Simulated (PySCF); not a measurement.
In(H)2(OEt) (C₂H₇InO), SMILES CC[O][InH2].

Geometry optimised at B3LYP-D3(BJ)/def2-SVP. The structure was generated by enumeration; whether it is a known compound was not checked. The def2 effective core potentials stand for the cores of In; spin–orbit coupling is left out. The values are those of a single conformer.

Two levels are set side by side: PBE/def2-TZVP (PySCF) and ωB97X/def2-TZVP (PySCF). Same geometry, gas phase. Differences are taken from unrounded values.

```tsv
quantity	ωB97X
orbital gap (eV)	9.78
highest occupied level (eV)	-9.59
lowest empty level (eV)	0.19
dipole moment (D)	1.63
mean polarisability (bohr³)	65.5
```

Question: What does PBE give, and how far is it from ωB97X? (Estimate from the structure and the level; the computed values follow.)

Answer: 
| quantity | PBE | PBE minus ωB97X |
|---|---|---|
| orbital gap (eV) | 3.61 | -6.18 |
| highest occupied level (eV) | -5.80 | 3.79 |
| lowest empty level (eV) | -2.19 | -2.38 |
| dipole moment (D) | 1.32 | -0.31 |
| mean polarisability (bohr³) | 71.3 | 5.8 |

Without exact exchange PBE keeps part of each electron's self-repulsion, which lifts occupied levels and narrows the gap. Loosely held outer electrons make PBE densities more polarisable. Differences between two approximate levels are no errors against the true value.

Rough cost on one machine, each run with all the roots and properties that it gave: ωB97X against PBE within a factor of 2.
